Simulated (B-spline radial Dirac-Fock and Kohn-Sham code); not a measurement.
# Compton profile of Es⁶⁺

System: Es⁶⁺, configuration [Rn] 5f7.

The run's input, task.json:

```json
{"items": [{
  "Z": 99,
  "q": 6,
  "cfg": [[1, 0, 2], [2, 0, 2], [2, 1, 6], [3, 0, 2], [3, 1, 6], [3, 2, 10], [4, 0, 2], [4, 1, 6], [4, 2, 10], [4, 3, 14], [5, 0, 2], [5, 1, 6], [5, 2, 10], [5, 3, 7], [6, 0, 2], [6, 1, 6]],
  "A": 252,
  "rrms": 5.8505,
  "do": ["scatter"],
  "s": [0.0, 0.09, 0.11, 0.13, 0.17, 0.2, 0.25, 0.31, 0.39, 0.48, 0.59, 0.73, 0.91, 1.13, 1.39, 1.72, 2.13, 2.64, 3.26, 4.04, 5.0, 6.18, 7.65],
  "pz": [0, 0.1, 0.2, 0.3, 0.4, 0.5, 0.6, 0.8, 1.0, 1.2, 1.4, 1.6, 1.8, 2.0, 2.5, 3.0, 4.0, 5.0, 7.0, 10.0, 15.0, 20.0, 30.0, 40.0, 60.0, 100.0],
  "hv_scatter": [2000, 8047.8, 10000, 17479.3, 30000, 50000, 100000, 1000000]
}]}
```

Launch: `python xray_run.py task.json out`

Model: the impulse approximation on Dirac-Fock orbitals of the configuration average with a finite nucleus. Program: a radial B-spline solver. pz is in atomic units of momentum; subshell profiles are per electron, for a selection of subshells; open shells are spread over both j values by their weights.

```
 pz   J total   J 4p1/2   J 5s1/2   J 6p3/2
  0     8.621    0.0636     0.202     0.336
0.2     8.580    0.0636     0.200     0.336
0.3     8.526    0.0636     0.198     0.335
0.4     8.446    0.0636     0.195     0.332
0.5     8.340    0.0636     0.191     0.326
0.6     8.206    0.0636     0.186     0.316
0.8     7.860    0.0636     0.174     0.285
  1     7.435    0.0636     0.161     0.238
1.2     6.979    0.0635     0.145     0.185
1.4     6.539    0.0634     0.129     0.133
1.6     6.147    0.0633     0.113    0.0901
1.8     5.812    0.0631    0.0977    0.0587
  2     5.528    0.0628    0.0832    0.0389
2.5     4.935    0.0619    0.0537    0.0224
  3     4.366    0.0602    0.0353    0.0217
  4     3.282    0.0549    0.0233    0.0136
  5     2.543    0.0469    0.0227   0.00496
  7     1.841    0.0278    0.0133   0.00231
 10     1.199   0.00899   0.00331  0.000998
 15    0.6044   0.00460   0.00222  0.000252
 20    0.3490   0.00338  0.000552  0.000162
 30    0.1432  0.000533  0.000273  2.09e-05
 40   0.07006  0.000259  0.000116  1.71e-05
 60   0.02339  0.000178  1.10e-05  6.92e-06
100  0.005793  3.20e-05  7.13e-06    < 1e-6
```

J(0) = 8.621. The 6p3/2 subshell gives the largest part, 16 %.

Mean momentum ⟨p⟩ by subshell (a.u.): 1s1/2 129, 2s1/2 45.8, 2p1/2 59.0, 2p3/2 45.1, 3s1/2 22.4, 3p1/2 26.6, 3p3/2 22.4, 3d3/2 26.9, 3d5/2 25.7, 4s1/2 12.0, 4p1/2 13.6, 4p3/2 11.9, 4d3/2 13.4, 4d5/2 12.9, 4f5/2 14.3, 4f7/2 14.0, 5s1/2 6.22, 5p1/2 6.72, 5p3/2 5.92, 5d3/2 6.11, 5d5/2 5.88, 5f5/2 5.21, 5f7/2 5.10, 6s1/2 2.85, 6p1/2 2.96, 6p3/2 2.56.

Values without a named source are computed, but for edge energies of neutral atoms, which are taken from tables.
